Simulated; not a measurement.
A set of 12 reactions (redistribution), with CCSD(T)/CBS values in kJ/mol:

| reaction | ΔE |
| --- | --- |
| `C[O][Ge]([F])([Cl])[SeH]` + `F[C@H]1[SiH2][C@@H]1F` → `C[O][Ge]([F])([F])[SeH]` + `F[C@H]1[SiH2][C@@H]1Cl` | -27.7 |
| `C[SiH](N)[SeH]` + `F[BH][AlH2]` → `C[SiH](N)[AlH2]` + `FB[SeH]` | -30.4 |
| `[CH3][AlH][SiH2][SbH2]` + `[CH3][GeH2][CH2]S` → `SC[SiH2][SbH2]` + `[CH3][AlH][GeH2][CH3]` | -2.5 |
| `[SiH3][O][AlH][SiH3]` + `C[O][Cd][OH]` → `[OH][Cd][O][SiH3]` + `[CH3][AlH][O][SiH3]` | -214.8 |
| `[CH3][Ta](=[O])([F])[F]` + `N=C(N)[SiH3]` → `[CH3][Ta]([NH2])(=[O])[F]` + `N=C(F)[SiH3]` | 92.4 |
| `BBC` + `C[CH2][GaH][CH3]` → `B[CH2][GaH][CH3]` + `CBC` | -114.0 |
| `N=[CH][Al]([SH])[Cl]` + `FB(S)O[SiH3]` → `[SiH3][O][Al]([SH])[Cl]` + `N=CB(F)S` | -43.0 |
| `C[SiH](N)[SeH]` + `[Cl][InH2]` → `C[SiH](N)Cl` + `[SeH][InH2]` | -37.8 |
| `C[Si](C)(C)OBF` + `[CH3][Zn][S][SiH3]` → `[CH3][Zn][S][Si](C)(C)C` + `FBO[SiH3]` | 9.9 |
| `C[SiH2]S[SiH](Cl)Cl` + `[CH3][GaH][Cl]` → `C[SiH2][GaH][Cl]` + `CS[SiH](Cl)Cl` | 104.0 |
| `C[Si](C)(N)F` + `C=C([SiH3])OC` → `CO[Si](C)(N)F` + `C=C(C)[SiH3]` | -123.6 |
| `C[SiH2][Se]C` + `BC(O)CC` → `BC(O)[SiH2]C` + `CC[Se]C` | 78.8 |

Isolated molecules relaxed with PBE0-D4/def2-TZVP; ΔE leaves out vibrations. CBS: MP2 limit from def2 TZ/QZ plus the TZ coupled-cluster correction, frozen cores. DFT in def2-TZVPP. B3LYP here is the variant with VWN-RPA as its local correlation; programs differ in this. Elements past krypton have def2 core potentials. For Cd, Ga, Ge, In, Sb, Se, Ta outer-core shells are correlated without core-valence functions, which leaves a few kJ/mol of doubt a bond. Scalar relativity is left out up to krypton. Each species was taken in one conformer, which may not be the lowest. Close contacts that the SMILES don't draw, and that count in the energies: O···B 1.67 Å in `BC(O)CC`.

Problem. Give the mean, mean absolute and largest difference (level minus CCSD(T)/CBS, kJ/mol) for: PBE-D4, r2SCAN-D4, ωB97X-V, ωB97M-V, B2PLYP, PBE, PBE0, B3LYP, MP2/def2-TZVPP, SCS-MP2/def2-TZVPP, CCSD(T)/def2-TZVPP, MP2/def2-QZVPP, SCS-MP2/def2-QZVPP, HF/CBS(def2). (An estimate is asked.)

Solution. The program gave:
```
             level  mean  mean absolute  largest
            PBE-D4   5.8           10.3     35.0
         r2SCAN-D4   2.5            4.8     10.8
           ωB97X-V   2.6            4.3      8.7
           ωB97M-V   1.1            3.3      7.2
            B2PLYP  -1.0            3.3     -9.4
               PBE   4.9           10.7     35.1
              PBE0   3.5            7.3     21.6
             B3LYP  -0.2            7.3    -16.4
    MP2/def2-TZVPP  -1.9            5.0    -14.2
SCS-MP2/def2-TZVPP  -2.3            3.3    -10.2
CCSD(T)/def2-TZVPP  -0.5            1.3     -4.5
    MP2/def2-QZVPP  -1.8            5.3    -16.4
SCS-MP2/def2-QZVPP  -2.3            4.0    -12.6
      HF/CBS(def2)  -4.4            9.7    -29.5
```

The largest T1 diagnostic in the set is 0.020, for `[CH3][Ta](=[O])([F])[F]` (customary mark 0.02).

CCSD(T)/CBS is a level of theory with its own doubt, and the functionals carry their triple-zeta basis error, so these figures describe this set and don't rank the functionals.

Wall-clock times of runs on species here (4 to 19 atoms): PBE-D4/def2-TZVPP single point (47 runs), 0.7 to 10 s each on 2 to 4 threads, plus one NVIDIA H100 GPU for 6 of the runs; r2SCAN-D4/def2-TZVPP single point (47 runs), 1.6 to 12 s each on 2 to 4 threads, plus one NVIDIA H100 GPU for 6 of the runs; wB97X-V/def2-TZVPP single point (47 runs), 2.3 to 22 s each on 2 to 4 threads, plus one NVIDIA H100 GPU for 6 of the runs; CCSD(T)/def2-QZVPP single point (2 runs), 9 to 14 s each on 2 to 4 threads, plus one NVIDIA H100 GPU for one of the runs; PBE0-D4/def2-TZVP relaxation (47 runs), 4 s to 2.2 min each on 2 to 4 threads, plus one NVIDIA H100 GPU for 8 of the runs; PBE0-D4/def2-TZVP vibrational analysis (31 runs), 5.5 s to 8.4 min each on 2 to 4 threads, plus one NVIDIA H100 GPU for 2 of the runs. They ran on various AMD EPYC, Arm Neoverse and Intel Xeon processors (where recorded). Some hosts and some GPUs were shared with other jobs. The program was a development build.
